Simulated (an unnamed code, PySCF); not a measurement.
Species: C₃H₆O₂ (charge 0, singlet). 
Structure (B3LYP-D3(BJ)/def2-TZVP (unnamed code) minimum search):
```xyz
11

C     -1.9343     0.0872     0.3554
C     -0.7544     0.3524    -0.5673
C      0.5650    -0.0805     0.0182
O      0.7311    -0.5879     1.0962
O      1.5915     0.1712    -0.8309
H     -1.8180     0.6163     1.3009
H     -2.0216    -0.9749     0.5833
H     -2.8622     0.4170    -0.1129
H     -0.8697    -0.1616    -1.5256
H     -0.6681     1.4140    -0.8150
H      2.4015    -0.1308    -0.3911
```

Total electronic energies in hartree. Correlated levels leave the core frozen unless marked. No spin-orbit coupling. Non-relativistic unless marked X2C. Basis-set limits of correlation are two-point, X^-3; Hartree-Fock from the larger set. The bracket is a focal-point correction in the basis named.

| level | program | energy (Eh) |
|---|---|---|
| RI-HF/aug-cc-pVQZ | unnamed code | -266.97121 |
| SVWN5/def2-TZVPD | unnamed code | … |
| BLYP/def2-TZVPD | PySCF | -268.43340 |
| TPSSh/def2-TZVPD | PySCF | … |
| LC-wPBE-D3(BJ)/def2-TZVPD | unnamed code + dftd3 | -268.35869 |
| wB97M-V/def2-TZVPD | unnamed code | … |
| RI-MP2/CBS(cc-pVTZ,cc-pVQZ) | unnamed code | -268.0650 |
| X2C-CCSD(T)/cc-pVTZ-DK | unnamed code | -268.14063 |
| RI-MP2/CBS(aug-cc-pVTZ,aug-cc-pVQZ)+[CCSD(T)-MP2]/aug-cc-pVTZ | unnamed code | -268.1341 |

Problem. What belongs in the gaps?

Solution. 
- SVWN5/def2-TZVPD, energy (Eh): -266.35274
- TPSSh/def2-TZVPD, energy (Eh): -268.51957
- wB97M-V/def2-TZVPD, energy (Eh): -268.41117
